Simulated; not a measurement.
Exchange energies: the exact (Fock) value of the Kohn-Sham orbitals and density-functional approximations, as 100 (|E| - |E exact|)/|E exact|, negative where the magnitude is too small. Species: Ag+ [Kr] 4d10; Fe3+ [Ar] 3d5; Ru3+ [Kr] 4d5; Ac2+ [Rn] 7s1; Bi3+ [Hg]. Method: non-relativistic Kohn-Sham, exchange-only PBE, spin-polarised, spherical densities, point nucleus; computed with a radial shooting solver on a logarithmic mesh with Libxc functionals. Every spin shell is full or empty, so the densities are truly spherical. Functionals are evaluated on that one density, not self-consistently.

functional,Ag+,Fe3+,Ru3+,Ac2+,Bi3+
exact (hartree),-143.697,-53.6085,-128.305,-408.021,-365.311
LDA,-4.95,-6.52,-5.17,-3.67,-3.76
B88,+0.05,+0.07,0.00,+0.02,+0.05
PBE,-0.41,-0.44,-0.47,-0.38,-0.35
PW91,+0.02,-0.01,-0.04,0.00,+0.03
PW86,-0.14,+0.26,-0.15,-0.46,-0.41
OPTX,+1.20,+0.55,+1.07,+1.96,+1.93
SCAN,+0.20,+0.29,+0.19,0.00,+0.04
MVS,+0.09,-0.04,+0.04,+0.02,+0.07

Cost: 5 timed runs behind this took 0.14 to 0.31 s of wall time each (median 0.23 s), on one thread (processor not recorded).
